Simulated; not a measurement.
Fl, 114 electrons, occupied as [Rn] 5f14 6d10 7p4 (a chosen configuration; the ground configuration is not known).

Calculated with a radial shooting solver on a logarithmic mesh with Libxc functionals: Dirac Kohn-Sham, LDA (Slater exchange, Perdew-Wang correlation), spin-unpolarised, spherical densities, finite nucleus; open shells are shared between the two j in proportion to 2j + 1; Fermi nuclear charge, rms radius 6.1 fm (estimated from 0.836 A^(1/3) + 0.57 fm).

Energy parts (hartree):
part                        energy
total                  -49721.0723
kinetic                 72438.4057
electron-nucleus      -139050.1969
Hartree                 17595.7273
exchange-correlation     -705.0085

Orbitals (lengths in bohr, moments of r in powers of bohr; r(max) is where P^2 peaks):
| orbital | occ. | eigenvalue (hartree) | r(max) |
|---|---|---|---|
| 1s1/2 | 2 | -7378.575 | 0.005027 |
| 2s1/2 | 2 | -1512.610 | 0.03345 |
| 2p1/2 | 2 | -1478.068 | 0.02145 |
| 2p3/2 | 4 | -1037.086 | 0.03386 |
| 3s1/2 | 2 | -407.0711 | 0.09667 |
| 3p1/2 | 2 | -389.2578 | 0.08755 |
| 3p3/2 | 4 | -282.3294 | 0.1115 |
| 3d3/2 | 4 | -253.4533 | 0.08411 |
| 3d5/2 | 6 | -235.6031 | 0.08991 |
| 4s1/2 | 2 | -117.3875 | 0.2143 |
| 4p1/2 | 2 | -108.4695 | 0.2082 |
| 4p3/2 | 4 | -77.82266 | 0.2519 |
| 4d3/2 | 4 | -63.73238 | 0.2378 |
| 4d5/2 | 6 | -58.88268 | 0.2489 |
| 4f5/2 | 6 | -40.40209 | 0.2027 |
| 4f7/2 | 8 | -38.96642 | 0.2074 |
| 5s1/2 | 2 | -31.14249 | 0.4257 |
| 5p1/2 | 2 | -27.08162 | 0.4284 |
| 5p3/2 | 4 | -18.15488 | 0.5101 |
| 5d3/2 | 4 | -12.18939 | 0.5254 |
| 5d5/2 | 6 | -10.94276 | 0.5481 |
| 5f5/2 | 6 | -3.86497 | 0.5842 |
| 5f7/2 | 8 | -3.59342 | 0.5963 |
| 6s1/2 | 2 | -6.06557 | 0.8379 |
| 6p1/2 | 2 | -4.55698 | 0.8751 |
| 6p3/2 | 4 | -2.61276 | 1.066 |
| 6d3/2 | 4 | -0.86073 | 1.252 |
| 6d5/2 | 6 | -0.69586 | 1.326 |
| 7p1/2 | 1.33333 | -0.33382 | 2.146 |
| 7p3/2 | 2.66667 | -0.14800 | 2.895 |

The highest occupied level is 7p3/2 at -4.027 eV. The electron density at the nucleus is 4.175e+07 e/bohr^3.

The calculation behind this took 0.2 s of wall time on one thread (processor not recorded).
